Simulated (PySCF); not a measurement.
MgF2, SMILES [F][Mg][F]. Heavy atoms are numbered as in [Mg:1]([F:2])[F:3].

The structure is a stationary point at PBE0-D3(BJ)/def2-TZVP. The isomer is the one that the SMILES or the coordinates give; other isomers of the formula were not compared.

The numbers are results of ωB97X/def2-TZVPD (PySCF), not measurements.

Mulliken values depend strongly on the basis, most of all with diffuse functions as here. ESP charges are fitted to the potential on shells at 1.4 to 2.0 van der Waals radii. Atomic charges (e), one atom of each kind:

```
atom  ESP fit  meta-Löwdin    IAO  Mulliken
----  -------  -----------  -----  --------
Mg1      1.31         1.73   1.78      1.34
F2      -0.66        -0.86  -0.89     -0.67
```
